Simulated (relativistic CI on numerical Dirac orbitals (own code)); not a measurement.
**Forbidden lines of Bk XXXIX**

Computed by Dirac-Coulomb-Breit CI, separate exchange-only KLI orbitals for each configuration, model QED (radiative potential, 1s self-energy scaled to tabulated hydrogen-like ionisation energies), unscaled Slater integrals (own radial code, finite nucleus).

Configuration list (outside the closed core [Ar] 3d10): 4s2.4p6.4d10.4f13, 4s2.4p6.4d10.4f12.5s, 4s2.4p6.4d9.4f14, 4s2.4p6.4d10.4f11.5s2, 4s2.4p6.4d10.4f12.5p, 4s2.4p6.4d10.4f11.5s.5p, 4s2.4p5.4d10.4f14, 4s2.4p6.4d10.4f12.5d, 4s2.4p6.4d10.4f11.5p2, 4s2.4p6.4d10.4f11.5s.5d, 4s2.4p6.4d9.4f13.5s, 4s2.4p6.4d9.4f12.5s2, 4s2.4p6.4d10.4f11.5p.5d, 4s.4p6.4d10.4f14, 4s2.4p6.4d10.4f12.5f, 4s2.4p6.4d9.4f12.5s.5p, 4s2.4p6.4d8.4f14.5s, 4s2.4p6.4d9.4f13.5p, 4s2.4p6.4d10.4f12.6s, 4s2.4p6.4d10.4f11.5d2, 4s2.4p6.4d10.4f12.5g, 4s2.4p6.4d9.4f12.5p2, 4s2.4p6.4d8.4f14.5p, 4s2.4p6.4d10.4f12.6p, 4s2.4p6.4d8.4f13.5s2, 4s2.4p6.4d9.4f13.5d, 4s2.4p5.4d10.4f12.5s2, 4s2.4p6.4d10.4f12.6d, 4s2.4p6.4d8.4f14.5d, 4s2.4p5.4d10.4f13.5s, 4s2.4p5.4d9.4f14.5s, 4s2.4p6.4d10.4f12.7s, 4s2.4p6.4d9.4f13.6s. Levels of other configurations are missing.

```
λ vac (Å)                                Lower                                 Upper  Type   A (s⁻¹)        gf  Branching (%)
   63.300   4s2.4p6.4d10.4f12.5p 2I°_13/2 [28]  4s2.4p6.4d10.4f11.5s2 2L°_17/2 [117]    E2  7.24e+03  7.83e-08            n/a
   432.26  4s2.4p6.4d10.4f11.5s2 4I°_15/2 [98]  4s2.4p6.4d10.4f11.5s2 2L°_17/2 [117]    M1  1.61e+03  8.11e-07            n/a
   443.56     4s2.4p6.4d10.4f12.5s 4F_3/2 [17]      4s2.4p6.4d10.4f12.5s 2S_1/2 [26]    M1  5.80e+03  3.42e-07            n/a
   472.90     4s2.4p6.4d10.4f12.5s 4H_13/2 [3]     4s2.4p6.4d10.4f12.5s 2I_11/2 [19]    M1  4.49e+02  1.81e-07            n/a
   474.59     4s2.4p6.4d10.4f12.5s 4H_13/2 [3]     4s2.4p6.4d10.4f12.5s 2I_13/2 [18]    M1  1.36e+04  6.43e-06            n/a
   503.82     4s2.4p6.4d10.4f12.5s 4P_3/2 [20]      4s2.4p6.4d10.4f12.5s 2S_1/2 [26]    M1  9.09e+04  6.92e-06            n/a
   505.95     4s2.4p6.4d10.4f12.5s 2H_11/2 [4]     4s2.4p6.4d10.4f12.5s 2I_11/2 [19]    M1  1.26e+04  5.78e-06            n/a
   531.07     4s2.4p6.4d10.4f12.5s 2P_1/2 [21]      4s2.4p6.4d10.4f12.5s 2S_1/2 [26]    M1  4.54e+04  3.84e-06            n/a
   581.69     4s2.4p6.4d10.4f12.5s 4F_7/2 [11]      4s2.4p6.4d10.4f12.5s 2D_5/2 [25]    M1  2.33e+04  7.09e-06            3.7
   604.38      4s2.4p6.4d10.4f12.5s 2D_3/2 [8]      4s2.4p6.4d10.4f12.5s 2P_1/2 [21]    M1  2.14e+04  2.35e-06            n/a
   618.42     4s2.4p6.4d10.4f12.5s 4F_5/2 [14]      4s2.4p6.4d10.4f12.5s 2D_3/2 [24]    M1  5.48e+04  1.26e-05           31.1
   624.56     4s2.4p6.4d10.4f12.5s 2F_7/2 [15]      4s2.4p6.4d10.4f12.5s 2D_5/2 [25]    M1  3.01e+04  1.06e-05            4.8
   637.43      4s2.4p6.4d10.4f12.5s 2D_5/2 [7]      4s2.4p6.4d10.4f12.5s 4P_3/2 [20]    M1  2.23e+04  5.44e-06            n/a
   698.62    4s2.4p6.4d10.4f12.5s 4H_11/2 [10]      4s2.4p6.4d10.4f12.5s 2H_9/2 [23]    M1  5.91e+04  4.32e-05           24.1
   742.91     4s2.4p6.4d10.4f12.5s 2H_11/2 [4]      4s2.4p6.4d10.4f12.5s 2G_9/2 [12]    M1  5.01e+03  4.14e-06            4.6
   754.81      4s2.4p6.4d10.4f12.5s 4F_9/2 [5]      4s2.4p6.4d10.4f12.5s 2G_9/2 [12]    M1  1.98e+04  1.69e-05           18.3
   764.24     4s2.4p6.4d10.4f12.5s 4H_13/2 [3]     4s2.4p6.4d10.4f12.5s 4H_11/2 [10]    M1  4.94e+04  5.19e-05           95.7
   769.44        4s2.4p6.4d10.4f13 2F°_7/2 [1]         4s2.4p6.4d10.4f13 2F°_5/2 [2]    M1  3.36e+04  1.79e-05          100.0
   779.37      4s2.4p6.4d10.4f12.5s 2D_3/2 [8]      4s2.4p6.4d10.4f12.5s 4F_3/2 [17]    M1  2.66e+04  9.68e-06            4.7
   796.37     4s2.4p6.4d10.4f12.5s 2G_9/2 [12]      4s2.4p6.4d10.4f12.5s 2H_9/2 [23]    M1  1.41e+04  1.34e-05            5.7
   826.37  4s2.4p6.4d10.4f11.5s2 4I°_15/2 [98]  4s2.4p6.4d10.4f11.5s2 4I°_13/2 [103]    M1  5.69e+04  8.16e-05            6.5
   833.19     4s2.4p6.4d10.4f12.5s 4P_5/2 [16]      4s2.4p6.4d10.4f12.5s 2D_5/2 [25]    M1  2.25e+04  1.40e-05            3.6
   858.03     4s2.4p6.4d10.4f12.5s 2H_11/2 [4]       4s2.4p6.4d10.4f12.5s 4H_9/2 [9]    M1  4.10e+04  4.53e-05           59.6
   858.80     4s2.4p6.4d10.4f12.5s 4F_3/2 [17]      4s2.4p6.4d10.4f12.5s 2D_3/2 [24]    M1  1.98e+04  8.75e-06           11.2
   870.22      4s2.4p6.4d10.4f12.5s 4F_9/2 [5]     4s2.4p6.4d10.4f12.5s 4H_11/2 [10]    M1  1.50e+03  2.05e-06            2.9
   945.77      4s2.4p6.4d10.4f12.5s 2F_7/2 [6]       4s2.4p6.4d10.4f12.5s 4H_9/2 [9]    M1  1.63e+03  2.19e-06            2.4
   1154.4     4s2.4p6.4d10.4f12.5s 4P_1/2 [13]      4s2.4p6.4d10.4f12.5s 2P_1/2 [21]    M1  6.05e+03  2.42e-06            n/a
   1233.0      4s2.4p6.4d10.4f12.5s 4H_9/2 [9]     4s2.4p6.4d10.4f12.5s 2I_11/2 [19]    M1  4.89e+02  1.34e-06            n/a
   1252.2    4s2.4p6.4d10.4f12.5s 4H_11/2 [10]     4s2.4p6.4d10.4f12.5s 2I_13/2 [18]    M1  6.98e+02  2.30e-06            n/a
   1308.2     4s2.4p6.4d10.4f12.5s 4P_1/2 [13]      4s2.4p6.4d10.4f12.5s 4P_3/2 [20]    M1  5.08e+03  5.22e-06            n/a
```

Terms are leading LS components. Brackets give the number of a level in order of energy, since labels repeat. The list gives strong lines, with weight on those to low levels, among the lowest 400 of 9996 levels, so that lines to higher ones, which can be the strongest, are missing. Levels whose partners in the same complex of configurations lie outside the list can be far off, and so can their lines. Rates are taken at the computed energies, electric ones in the length gauge.

At this charge energies of transitions that change n are usually good to better than 1 %, and those within a shell (Δn = 0) to a few per cent.

LS names give the leading component of a level, which can be under half, so a name can repeat, a term be missing and a line seem to break the LS rules.

Cost: the calculation behind this needed 16 s of wall time on one thread (processor not recorded).
